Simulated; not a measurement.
Born–Oppenheimer molecular dynamics of H8O3SiSn (13 atoms, charge 0, multiplicity 1). It starts at the highest image of a converged band. Of that band: Neighbouring images differ by up to 4.1 eV, so the band resolves the path poorly. A vibrational analysis at the climbing image gives one clearly imaginary mode, 2188i cm⁻¹: a first-order saddle point.

Level of theory: RHF/def2-mTZVP.

- ensemble: NVE (velocity Verlet)
- time step: 0.5 fs
- steps asked: 200
- starting velocities drawn for: 100 K
- seed: 8747

First frame:

```xyz
13
Properties=species:S:1:pos:R:3
Sn 0.147 0.071 -0.210
H 1.275 -0.718 1.319
O 1.408 -0.622 -1.484
H 2.018 -1.256 -1.141
O -0.751 1.441 -1.251
H -1.693 1.458 -1.159
O -1.397 -0.843 0.503
H -1.219 -1.534 1.122
Si 1.193 2.366 1.306
H 2.112 2.253 2.458
H 1.848 3.117 0.222
H -0.055 3.020 1.736
H 1.226 0.465 1.299
```

Problem. What does the run give?

Solution. The run went to its last step.

| Item | Value |
| --- | --- |
| steps done | 200 |
| time covered | 100 fs |
| mean temperature over the second half | 2216 K |
| spread of the potential energy over the second half | 21.9 meV per atom |
| mean potential energy of the second half above the start | -231.5 meV per atom |

The conserved energy stayed within 0.81 meV per atom of its start (net change 0.037 meV per atom), so the integration is sound. The kinetic energy rose, since the run started high on the potential surface and went downhill. It ends in pieces (H4O3Sn + H4Si), so much of that is their flight and rotation, not heat. A run of 0.1 ps of so small a system gives no equilibrium averages. The orbitals stay closed-shell, which can raise the energy where a bond breaks towards radicals; this wasn't checked here.

Problem. What happens to the structure?

Solution. Between its relaxed ends the band would form Sn1–Si9, H2–H13 and break Sn1–H2, Si9–H13. These pairs go: Sn1–Si9 2.94 → 5.25 Å, H2–H13 1.18 → 6.75 Å, Sn1–H2 2.06 → 1.84 Å, Si9–H13 1.90 → 1.31 Å. In the last frame they stand as before the step (other bonds may differ from the relaxed reactants and products). Also parted: Sn1–H13 1.90 → 6.27 Å. It ends as H4O3Sn + H4Si. Pairs count as bonded within 1.25 times the sum of covalent radii (0.12 Å more for H–H). Another seed would give other details.

Problem. How do temperature and energy run in time?

Solution. 
| time (fs) | T (K) | potential energy less start (eV) | conserved less start (meV/atom) |
| --- | --- | --- | --- |
| 0 | 100 | 0.000 | 0.00 |
| 8 | 136 | -0.050 | 0.09 |
| 16 | 817 | -1.026 | -0.50 |
| 24 | 1172 | -1.528 | -0.30 |
| 32 | 1239 | -1.619 | 0.05 |
| 40 | 1660 | -2.215 | 0.19 |
| 48 | 1726 | -2.311 | 0.08 |
| 56 | 2117 | -2.871 | -0.27 |
| 64 | 1922 | -2.590 | 0.03 |
| 72 | 2336 | -3.182 | -0.23 |
| 80 | 2202 | -2.989 | -0.04 |
| 88 | 2316 | -3.151 | -0.01 |
| 96 | 2468 | -3.369 | -0.19 |

The run took 6.9 min on 4 threads of Arm Neoverse V2 (shared host), peak memory 0.46 GiB.
